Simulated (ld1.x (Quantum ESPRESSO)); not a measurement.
## Building the ultrasoft potential for nobelium (No) (PBE, scalar-relativistic).

ld1.x (Quantum ESPRESSO) 7.5 input, shortened:

```
&input
   title='No', zed=102., rel=1, dft='PBE', iswitch=3,
   config='[Rn] 5f14 6d0 7s1.75 7p0'
 /
 &inputp
   pseudotype=3, tm=.true., lloc=-1, rcloc=3.30,
   nlcc=.true., new_core_ps=.true., rcore=1.85,
   which_augfun='PSQ', rmatch_augfun=1.65
 /
6
6S  1  0   2.00   0.00  1.70  2.00  0.0
7S  2  0   1.75   0.00  1.70  2.00  0.0
6P  2  1   6.00   0.00  2.15  2.90  0.0
7P  3  1   0.00   0.00  2.15  2.90  0.0
6D  3  2   0.00   0.00  2.50  3.40  0.0
6D  3  2   0.00   0.70  2.50  3.40  0.0
 &test
   configts(1)='6s2 6p6 6d0 7s1.75 7p0'
 /
```

All-electron outer shells of the reference configuration (PBE, scalar-relativistic, ld1.x):

| shell | level (eV) | outermost node (bohr) | outermost maximum (bohr) |
| --- | --- | --- | --- |
| 5d | -148.13 | 0.36 | 0.65 |
| 6s | -65.65 | 0.64 | 1.09 |
| 6p | -27.24 | 0.73 | 1.35 |
| 5f | -7.41 | 0.36 | 0.79 |
| 7s | -5.46 | 1.45 | 3.04 |
| 7p | -1.78 | 1.94 | 4.77 |
| 6d | -1.52 | 0.88 | 2.40 |

Question: Does the generator finish with these settings?

Answer: No. ld1.x (Quantum ESPRESSO) 7.5 stopped with "chargeps: negative rho": the spherical valence density built from the smooth waves and the augmentation charge turned negative at some radius.

Run time: the run behind this lasted 0.24 s of wall time on one thread (processor not recorded).
